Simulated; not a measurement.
The structure below was handed to an optimiser as a first guess. Boroxine (intended: SMILES B1OBOBO1), positions of B3 and O4 exchanged.

```xyz
9

B     -0.6285     1.1797     0.2559
O     -1.3386     0.0182     0.2349
B      0.6304    -1.1787    -0.2421
O     -0.7126    -1.1599    -0.0290
B      1.3440    -0.0211    -0.2176
O      0.7119     1.1596     0.0247
H     -1.1714     2.1934     0.4714
H     -1.3299    -2.1536    -0.0787
H      2.4947    -0.0375    -0.4194
```
Charge 0, spin multiplicity 1.

Level of theory: PBE0/def2-TZVP, restricted as run.

After 18 energy evaluations the energy has fallen by 279.4 kcal/mol and it rearranges, SMILES OB1BOBO1. Against the start: No longer counted as bonds: O2–O4 (1.36 → 2.39 Å). Newly counted as bonds: O2–B3 (2.35 → 1.40 Å), O4–H8 (1.17 → 0.96 Å). The end point (Cs): minimum.

Final geometry:
```xyz
9

B     -0.5320     1.3476     0.2760
O     -1.1153     0.1060     0.1937
B     -0.1118    -0.8291    -0.0993
O     -0.3970    -2.1343    -0.2389
B      1.3192     0.1303    -0.1925
O      0.8441     1.3996     0.0632
H     -1.1589     2.3301     0.5150
H     -1.3330    -2.3300    -0.1170
H      2.4848    -0.0201    -0.4001
```

Another start of this set ends 43.4 kcal/mol lower at this level (the intended structure, SMILES B1OBOBO1; D3h). Bonds are judged by distance (1.2 times the sum of covalent radii, 1.32 for bridging hydrogen, 1.5 where pieces are held stiffly; atoms across a flat four-ring of two O, N, S or halogen bridges, and doubly bridged s-block atoms, are not joined).
